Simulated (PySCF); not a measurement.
C$_{3}$H$_{6}$NO, doublet, geometry from GFN2-xTB.

PySCF was given this input:
```python
from pyscf import gto, scf, dft

mol = gto.Mole()
mol.atom = '''
    C     1.59032029   -0.66595976    0.14431730
    N     0.22700443   -0.20733053    0.01518478
    C    -0.77581277   -1.25726267   -0.14671598
    C    -0.06607100    1.07145081    0.04435012
    O    -1.10281318    1.68342370   -0.04115406
    H     2.25099216    0.19020887    0.25891250
    H     1.69098667   -1.31572877    1.01771692
    H     1.88640267   -1.23077096   -0.74364888
    H    -1.75386421   -0.79016301   -0.23269650
    H    -0.56778087   -1.83686848   -1.04829343
    H    -0.76388112   -1.92212378    0.71923980
'''
mol.basis = '3-21g'
mol.spin = 1
mol.verbose = 3
mol.build()

mf = dft.UKS(mol)
mf.xc = 'tpss'
mf.kernel()
mf.analyze()
```

### Question
What is the computed HOMO energy (TPSS/3-21G (PySCF))?

### Answer
-3.67 eV

### Question
What is the computed total energy (TPSS/3-21G)?

### Answer
-246.5270 Eh

### Question
Estimate the number of basis functions that TPSS/3-21G returns for this input.

### Answer
57

### Question
Give the dipole moment at the level TPSS/3-21G.

### Answer
3.88 D

These values belong to the state on which the SCF converged, which isn't shown to be the lowest.
